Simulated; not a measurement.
All-electron atom: Pu74+ in [Ar] 3d2. Calculated with a radial shooting solver on a logarithmic mesh with Libxc functionals: non-relativistic Kohn-Sham, PBE, spin-polarised, spherical densities, point nucleus; open shells are filled with parallel spins first (spin-orbit coupling, left out, can overturn this in heavy ions); relativity is left out, which matters for an element this heavy.

Radial electron density D(r) = 4 pi r^2 rho(r):

```
   r/bohr * D(r) (the largest magnitude, 155, reaches the edge; | marks zero)
 0.000534 |*
0.0006627 |*
0.0008225 | *
 0.001029 | *
 0.001277 |  *
 0.001585 |    *
 0.001967 |      *
 0.002442 |         *
  0.00303 |             *
 0.003791 |                  *
 0.004705 |                       *
 0.005839 |                              *
 0.007247 |                                   *
 0.008995 |                                        *
  0.01116 |                                          *
  0.01397 |                                          *
  0.01733 |                                        *
  0.02151 |                                       *
   0.0267 |                                         *
  0.03314 |                                                *
  0.04113 |                                                      *
  0.05145 |                                                     *
  0.06386 |                                           *
  0.07925 |                              *
  0.09836 |                          *
   0.1221 |                             *
   0.1527 |                           *
   0.1895 |                *
   0.2352 |     *
    0.292 |*
   0.3624 *
   0.4497 *
```

D(r) has 3 maxima, at r = 0.0120, 0.0453, 0.132 bohr, and minima at 0.0208, 0.0960 bohr, inside which lie 1.94, 10.89 electrons.

Run time: the run behind this took 0.1 s on one thread (processor not recorded).
